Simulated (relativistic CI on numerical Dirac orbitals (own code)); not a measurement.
One change at a time: Cf15+

Base calculation: Dirac-Coulomb-Breit CI, separate exchange-only KLI orbitals for each configuration, QED by a radiative potential, unscaled Slater integrals.

CI space (outside the closed core [Xe] 4f14): 5d10.5f3.6s2, 5d10.5f2.6s2.6p, 5d10.5f3.6s.6p, 5d10.5f5, 5d10.5f4.6s, 5d10.5f2.6s.6p2, 5d10.5f.6s2.6p.6d, 5d10.5f3.6s.6d, 5d10.5f4.6p, 5d10.5f2.6s2.6d, 5d10.5f2.6s2.5g, 5d10.5f.6s2.6p.7s, 5d9.5f4.6s2, 5d10.5f.6s2.5g.6p, 5d10.5f3.6s.6f, 5d10.5f2.6s2.7s, 5d10.5f4.6d, 5d10.5f2.6s2.7p, 5d10.5f2.6s2.6f, 5d10.5f4.7s, 5d10.5f.6s2.6p.6g, 5d10.5f3.6s.7s, 5d10.5f2.6s2.8s, 5d10.5f.6s2.6f.7s, 5d10.5f.6s2.6p2, 5d10.6s2.6p3, 5d10.5f.6s.6p3, 5d10.5f.6s.6p2.6d, 5d10.6s2.6p2.6d, 5d10.6s2.5g.6p2, 5d10.5f.6s2.6d2, 5d10.6s2.6p.6d2, 5d10.5f.6s.6p.6d2, 5d10.5f.6s.6d3, 5d10.6s2.6d3, 5d10.6s2.5g.6d2, 5d10.5f.6s2.7s2, 5d10.6s2.6p.7s2, 5d10.5f.6s.6p.7s2, 5d10.5f.6s.6d.7s2, 5d10.6s2.6d.7s2, 5d10.6s2.5g.7s2, 5d10.5f3.7s2, 5d10.5f2.6p.7s2, 5d10.5f2.6d.7s2, 5d10.5f2.5g.7s2. Double excitations out of closed p, d and f shells are left out; levels of such configurations are missing from the list, as are those of other unlisted configurations, and high levels can miss mixing partners.

Variants: (1) P86 correlation estimate; (2) Breit term removed. Shifts of the energy above 5d10.5f.6s2.6p2 2F°_5/2, in cm⁻¹, for the lowest level and the first level of each name with at least 55 % of one term (blank where a level changes its place among those of its configuration and J or its character, or is not in the variant):

```tsv
Level	Base	Δ(1)	Δ(2)
5d10.5f.6s2.6p2 2F°_5/2	0.0	0.0	0.0
5d10.5f2.6s2.6p 4I°_9/2	17718.8	-3278.3	+3916.6
5d10.5f2.6s2.6p 4G°_5/2	33852.1	-3017.2	+3690.3
5d10.5f3.6s2 4I°_9/2	62007.8	-6943.0	+7670.7
5d10.5f3.6s2 4I°_11/2	74319.4	-7816.8	+8725.4
5d10.5f3.6s2 4I°_13/2	85935.4	-7446.3	+8982.9
5d10.5f3.6s2 4I°_15/2	93977.5	-7917.5	+9379.6
5d10.5f3.6s2 4G°_7/2	99435.6	-7818.9	+8662.0
5d10.5f3.6s2 2P°_1/2	102454.9	-7153.2	+7962.5
5d10.5f3.6s2 4F°_9/2	104826.9	-7712.8	+9042.5
5d10.5f3.6s2 2H°_11/2	106359.7	-7637.3	+9010.4
5d10.5f3.6s2 2K°_13/2	106931.0	-7350.6	+8748.7
5d10.5f3.6s2 4G°_9/2	110727.8	-7785.5	+9137.4
5d10.5f3.6s2 4D°_1/2	118772.5	-6871.7	+7843.8
```

At this charge transitions that keep the count of f electrons are usually good to a few per cent. Terms inside the open d or f shell come out 10 to 20 % too wide with unscaled integrals. Levels and lines within the n = 5 or 6 shells can be off by up to 10 % or somewhat more, and those that change n by about 2 %, since core polarisation is missing. Levels that differ in their count of f electrons can be misplaced by several ten thousand cm⁻¹, since the correlation energy of f electrons is missing or only estimated; rates across such gaps can be off by orders of magnitude. The computed lowest level isn't the tabulated ground level, which NIST ASD gives as 5f3 °; for such ions that label comes from theory and may be the wrong one.

Ionisation energy from one configuration of each of the two ions, the ground ones as tabulated or assumed: base 273.475 eV; P86 correlation estimate 275.281 eV. The NIST ASD value (theoretical) is 286 ± 15 eV.

LS names give the leading component of a level, which can be under half, so a name can repeat, a term be missing and a line seem to break the LS rules.

Run times: 3 timed runs behind this took 13 to 15 s of wall time each, on one thread of Arm Neoverse V1. The hosts were shared, so the times are rough.
